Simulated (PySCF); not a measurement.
CH₅N₂S, charge +1. Atoms are numbered in the order given.

```xyz
9

N      1.2458    -0.9763     0.0000
C      0.1443    -0.2175     0.0000
N     -1.1182    -1.0976     0.0000
S     -0.0543     1.3856     0.0000
H      1.2559    -1.9921     0.0000
H      2.1472    -0.5039     0.0000
H     -1.9247    -0.4532     0.0000
H     -1.1847    -1.6988     0.8386
H     -1.1847    -1.6988    -0.8386
```
Charge +1, spin multiplicity 1.

Geometry optimised at B3LYP-D3(BJ)/def2-SVP. The isomer is the one that the SMILES or the coordinates give; other isomers of the formula were not compared. The values are those of a single conformer.

All values below come from ωB97X/def2-TZVP run with PySCF.

ESP charges are fitted to the potential on shells at 1.4 to 2.0 van der Waals radii. Atomic charges (e):

```tsv
atom	Löwdin	Mulliken	ESP fit	IAO	meta-Löwdin
N1	0.04	-0.41	-0.60	-0.45	-0.36
C2	-0.67	0.11	?	0.12	0.13
N3	0.16	-0.30	?	-0.36	-0.24
S4	0.40	-0.04	-0.04	-0.01	-0.05
H5	0.19	0.29	0.40	0.31	0.27
H6	0.21	0.33	0.39	0.34	0.30
H7	0.22	0.35	?	0.36	0.32
H8	0.22	0.34	?	0.35	0.31
H9	0.22	0.34	?	0.35	0.31
```

Q: What belongs in the gaps? (Estimate from the structure and the level; the computed values follow.)

A: 
- C2, ESP fit: 0.20
- N3, ESP fit: -0.57
- H7, ESP fit: 0.36
- H8, ESP fit: 0.43
- H9, ESP fit: 0.43

Computed Mayer and Wiberg (Löwdin basis) orders of the bonds:
```tsv
bond	Mayer	Wiberg
N1–C2	1.31	1.81
C2–N3	0.85	1.14
C2–S4	2.17	2.54
N1–H5	0.89	0.91
N1–H6	0.88	0.89
N3–H7	0.86	0.88
N3–H8	0.86	0.89
N3–H9	0.86	0.89
```
